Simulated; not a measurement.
No+, configuration [Rn] 5f14 7s1.

Calculated with a radial shooting solver on a logarithmic mesh with Libxc functionals: Dirac Kohn-Sham, Slater X-alpha with alpha = 0.896, spin-unpolarised, spherical densities, finite nucleus; Fermi nuclear charge, rms radius 5.9 fm (estimated from 0.836 A^(1/3) + 0.57 fm).

Energy parts (eV):
part                   energy
total             -1004694.41
kinetic            1312092.73
electron-nucleus  -2666319.69
Hartree             369910.65
exchange            -20378.09

Orbitals (lengths in bohr, moments of r in powers of bohr; r(max) is where P^2 peaks; r(90%) holds 90 % of the orbital's charge):
orbital,occ.,eigenvalue (eV),r(max),<r^4>,r(90%)
1s1/2,2,-149814.0,0.006633,1.105e-07,0.0218
2s1/2,2,-29214.31,0.04109,0.00001409,0.0763
2p1/2,2,-28355.39,0.02824,7.710e-06,0.0653
2p3/2,4,-21831.11,0.03857,0.00001784,0.0808
3s1/2,2,-7629.606,0.1167,0.0004997,0.185
3p1/2,2,-7218.958,0.1071,0.0004122,0.177
3p3/2,4,-5672.747,0.1273,0.0007564,0.206
3d3/2,4,-5019.541,0.09698,0.0004643,0.183
3d5/2,6,-4726.334,0.1022,0.0005476,0.191
4s1/2,2,-2065.212,0.2584,0.009611,0.386
4p1/2,2,-1870.372,0.2531,0.009464,0.385
4p3/2,4,-1445.274,0.2910,0.01613,0.439
4d3/2,4,-1135.922,0.2772,0.01587,0.440
4d5/2,6,-1061.036,0.2875,0.01823,0.455
4f5/2,6,-652.2860,0.2385,0.01635,0.444
4f7/2,8,-631.0938,0.2429,0.01745,0.451
5s1/2,2,-484.9323,0.5224,0.1525,0.766
5p1/2,2,-402.5636,0.5312,0.1734,0.792
5p3/2,4,-289.8895,0.6061,0.3014,0.909
5d3/2,4,-168.7391,0.6378,0.4519,1.01
5d5/2,6,-152.1251,0.6610,0.5309,1.05
6s1/2,2,-73.7791,1.091,3.731,1.71
6p1/2,2,-48.8186,1.176,5.965,1.92
6p3/2,4,-31.5649,1.401,13.44,2.36
5f5/2,6,-17.9597,0.7672,3.271,1.59
5f7/2,8,-15.4669,0.7839,4.006,1.67
7s1/2,1,-10.5185,2.845,218.6,4.75

The highest occupied level is 7s1/2 at -10.518 eV. The density falls to 0.001 e/bohr^3 at r = 4.20 bohr. The electron density at the nucleus is 1.449e+07 e/bohr^3. Summed over all electrons, <r^2> = 61.55 bohr^2, which gives a Langevin (diamagnetic) susceptibility term of -48.7 x 10^-6 cm^3/mol. For comparison, the ionisation energy in NIST's Atomic Spectra Database is 12.93 eV (theoretical). In exact Kohn-Sham theory the highest level is minus the ionisation energy, but local and semilocal functionals leave it too shallow, through self-interaction and a potential that decays too fast; potentials with the right tail come closer.

Beside tabulated values, note that spin-unpolarised runs miss the spin-polarisation part of the exchange energy of open shells.

The run behind this took 0.17 s (wall time) on one thread (processor not recorded).
